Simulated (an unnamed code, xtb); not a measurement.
# C9H7+: which of two isomers lies lower

We compare a, `C#Cc1ccccc[cH+]1`, a singlet, with b, `c1ccc(-c2c[cH+]2)cc1`, a singlet. Both are isolated ions in the gas phase, relaxed with B3LYP-D3(BJ)/def2-SVP; the shapes shown needn't be the lowest conformers.

a (Å):

```yaml
atoms:
  - { symbol: C, position_ang: [1.4977, 4.2550, 2.2801] }
  - { symbol: C, position_ang: [1.2378, 3.1483, 1.8521] }
  - { symbol: C, position_ang: [0.9347, 1.8534, 1.3516] }
  - { symbol: C, position_ang: [1.9023, 0.8390, 1.5664] }
  - { symbol: C, position_ang: [1.8741, -0.5004, 1.1923] }
  - { symbol: C, position_ang: [0.8805, -1.2142, 0.5003] }
  - { symbol: C, position_ang: [-0.3358, -0.7419, 0.0146] }
  - { symbol: C, position_ang: [-0.8579, 0.5602, 0.1015] }
  - { symbol: C, position_ang: [-0.3069, 1.6967, 0.6843] }
  - { symbol: H, position_ang: [1.7282, 5.2372, 2.6599] }
  - { symbol: H, position_ang: [2.7967, 1.1642, 2.1043] }
  - { symbol: H, position_ang: [2.7554, -1.0813, 1.4801] }
  - { symbol: H, position_ang: [1.0923, -2.2725, 0.3227] }
  - { symbol: H, position_ang: [-0.9663, -1.4732, -0.4994] }
  - { symbol: H, position_ang: [-1.8416, 0.7033, -0.3555] }
  - { symbol: H, position_ang: [-0.9131, 2.6044, 0.6229] }
```

b (Å):

```xyz
16

C     1.1167    3.2365    1.8090
C     2.1982    2.3492    1.6952
C     1.9824    1.0567    1.2392
C     0.6689    0.6494    0.8936
C     0.4414   -0.6648    0.4287
C     0.9023   -1.9337    0.0902
C    -0.4122   -1.6619   -0.0344
C    -0.4178    1.5526    1.0116
C    -0.1867    2.8420    1.4691
H     1.2926    4.2531    2.1687
H     3.2041    2.6757    1.9646
H     2.8129    0.3540    1.1449
H     1.7225   -2.6458   -0.0087
H    -1.4139   -1.9972   -0.3060
H    -1.4258    1.2298    0.7430
H    -1.0140    3.5473    1.5647
```

Quicker runs give these differences E(b) − E(a): GFN2-xTB −1.0 kcal/mol; HF/STO-3G −16.8 kcal/mol (at GFN2-xTB geometries); r2SCAN-D4/def2-SVP −13.3 kcal/mol (at GFN2-xTB geometries).

Q: Estimate E(b) − E(a) at the level CCSD(T)/def2-SVP + ΔMP2/def2-TZVPP.

A: Calculated at CCSD(T)/def2-SVP + ΔMP2/def2-TZVPP: E(b) − E(a) = −8.6 kcal/mol, so structure b lies lower.

The same difference at several levels:

| level | geometry | E(b) − E(a) (kcal/mol) | departure from the last row (kcal/mol) | job, with rough time for the two |
| --- | --- | --- | --- | --- |
| GFN2-xTB | GFN2-xTB | −1.0 | +7.7 | optimisation |
| HF/STO-3G | GFN2-xTB | −16.8 | −8.2 | single point, 0.48 s |
| r2SCAN-D4/def2-SVP | GFN2-xTB | −13.3 | −4.7 | single point, 5.3 s |
| B3LYP-D3(BJ)/def2-SVP | B3LYP-D3(BJ)/def2-SVP | −9.5 | −0.9 | optimisation, 30 s |
| HF/def2-SVP | B3LYP-D3(BJ)/def2-SVP | −18.7 | −10.1 | part of the CCSD(T) run |
| MP2/def2-SVP | B3LYP-D3(BJ)/def2-SVP | −9.1 | −0.4 | part of the CCSD(T) run |
| CCSD(T)/def2-SVP | B3LYP-D3(BJ)/def2-SVP | −9.7 | −1.1 | single point |
| CCSD(T)/def2-SVP + ΔMP2/def2-TZVPP | B3LYP-D3(BJ)/def2-SVP | −8.6 |  | single point, 2.6 min |

As drawn, b has 2 C∷C in place of 1 C≡C (∷ is an aromatic bond). Structure a has a 7-membered ring (with an aromatic ring), b a 3-membered ring and a 6-membered ring (with an aromatic ring).

None of the levels shown reverses the order. The largest departure from CCSD(T)/def2-SVP + ΔMP2/def2-TZVPP is that of HF/def2-SVP, 10.1 kcal/mol. The last row adds to CCSD(T) the change of the MP2 difference between the two basis sets, here +1.1 kcal/mol.

With thermal terms from frequencies at re-optimised GFN2-xTB minima (ideal gas, soft modes damped towards free rotors, one conformer each, 298.15 K, 1 atm): the zero-point term adds +0.2 kcal/mol; ΔH is −8.7 and ΔG −8.2 kcal/mol.

The correlated steps freeze 9 core orbitals. Programs: unnamed code, xtb 6.7.1; the last row on 4 threads of Arm Neoverse V1 on a shared host.

Wall times with 16 atoms in the input: unnamed code (10 runs), 0.24 to 58 s each. They ran on 4 threads of Arm Neoverse V1. The times give a sense of scale. The machines were shared, and the unnamed code was a development build.
